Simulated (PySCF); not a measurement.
Structure revision by computed shifts

A compound C$_{4}$H$_{9}$NO$_{2}$Si gives the data below (simulated from a calculation) and was assigned the structure `[H]/N=C\[SiH]1OCCCO1`.

$^{13}$C{$^{1}$H} NMR (computed): δ 174.5 (C), 76.1 (CH), 28.6 (CH2), 22.1 (CH3).

$^{1}$H NMR (400 MHz, computed): δ 5.13 (m, 1H), 4.93 (m, 1H), 4.68 (br, 1H), 4.63 (m, 1H), 3.24 (m, 1H), 2.87 (m, 1H), 1.47 (d, 3H).

No relativistic terms, single conformer, rapidly exchanging positions averaged, in vacuum. σ from GIAO-PBE0/pcSseg-1; GFN2-xTB geometry; PySCF.

Chemical shifts δ = σref − σ; $^{1}$H, $^{13}$C against TMS, all at this level.

(1) Compare with the shifts computed for the proposed structure, pairing carbons in order of shift.

(2) Which isomer fits?

Answers

(1) Atom-mapped SMILES (the numbers label the heavy atoms): `[H]/[N:1]=[CH:2]\[SiH:3]1[O:4][CH2:5][CH2:6][CH2:7][O:8]1`; H(Xn) means a hydrogen on atom n.

```tsv
atom	computed for proposal	given list	difference
C2	190.5	174.5	+16.0
C5	68.0	76.1	-8.1
C7	68.0	28.6	+39.4
C6	35.4	22.1	+13.3
```

The rms difference is 22.7 ppm and the largest +39.4 ppm at C7 (sp3 CH2 bonded to O). The proposal also would give 3 carbon signals, not 4. The carbon types in order of shift don't match either: CH, CH2, CH2, CH2 for the proposal against C, CH, CH2, CH3 in the data. The proposal doesn't fit.

(2) `InChI=1S/C4H9NO2Si/c1-3-4(6)5-2-8-7-3/h3H,2,8H2,1H3,(H,5,6)/t3-/m1/s1`.

- Carbon types of the structure: 1 × C, 1 × CH, 1 × CH2, 1 × CH3, leaving 3 H on heteroatoms.
- δC 174.5: amide carbonyl carbon; lone-pair donation from the attached heteroatom keeps it upfield of a ketone carbonyl.
- δC 76.1: sp3 CH bonded to O, α to a carbonyl; pulled downfield by the heteroatom.
- δH 4.68: hydrogen on an amide-type nitrogen; exchangeable; this is the value without hydrogen bonding to other molecules.
- δH 3.24, 2.87: hydrogen on an sp3 CH2 bonded to N and Si; its carbon carries N, hence the downfield position.

The data come from this structure; uniqueness wasn't tested.

The OH or NH signal is concentration- and solvent-dependent in practice; the value given is the gas-phase one. Amide-type NH protons are broadened by 14N but still split neighbouring CH signals. Shifts are as computed. Against solution values, carbons near 30 ppm lie about +3 ppm off and those near 130 ppm about +5 ppm. Of 1309 compounds with measured shifts, 239 miss one by over three times the rms of a fit or turn the order of signals round; such compounds aren't used in these exercises. Hydrogen bonding in solution deshields acid and N–H amide carbonyl carbons by as much as 10 ppm beyond these values. No couplings were computed; multiplicities are counted from neighbouring protons, with m where these are inequivalent, close in shift, in a saturated or five-membered ring or joined by F or P, and br s for small geminal =CH2 splittings.

Of two timed runs behind this (PBE0/pcSseg-1 NMR shielding; inputs of 17 atoms), the shorter took 33 s of wall time and the longer 51 s, on one thread of Arm Neoverse N1 or Arm Neoverse V1. The hosts were shared with other jobs, which can slow a run.
